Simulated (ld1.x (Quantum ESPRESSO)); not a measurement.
# Pseudopotential generation for C (Z = 6): TM, PBE, non-relativistic.

* Element: C (Z = 6)
* Generator: ld1.x (Quantum ESPRESSO) 7.5
* Type: norm-conserving Troullier–Martins (Kleinman–Bylander form)
* Functional: PBE
* Relativity: non-relativistic
* Frozen core: none
* Valence charge: 6
* Reference configuration: 1s2 2s2 2p2
* Partial waves: 1s (bound): rc 0.60 bohr; 3d channel at 0.25 Ry: rc 2.10 bohr; 2p (bound): rc 2.55 bohr
* Local potential: the p channel
* Core correction: none

Occupied shells without a wave of their own: 2s. They enter only through the test configuration that unscreens the potential.

All-electron outer shells of the reference configuration (PBE, non-relativistic, ld1.x):

```json
{"shell": "1s", "level (eV)": "-273.26", "outermost node (bohr)": "–", "outermost maximum (bohr)": "0.17"}
{"shell": "2s", "level (eV)": "-13.74", "outermost node (bohr)": "0.38", "outermost maximum (bohr)": "1.22"}
{"shell": "2p", "level (eV)": "-5.29", "outermost node (bohr)": "–", "outermost maximum (bohr)": "1.20"}
```

Q: What does a ghost test show?

A: No extra level below or beside the all-electron valence levels (s, d, p, f tested).

Q: Tests: 1s2 2s2 2p1; 1s2 2s2 2p0; 1s2 2s1 2p0; 1s2 2s2 2p2.3; 1s2 2s1 2p3; 1s2 2s0 2p4; 1s2 2s0 2p0. Which has the largest error in its energy relative to the reference configuration, and how large is it?

A: 1s2 2s0 2p0, with -6468 meV (all-electron minus pseudo) on +147.05 eV.

Cost: the calculation behind this took 1.3 s on one thread (processor not recorded).
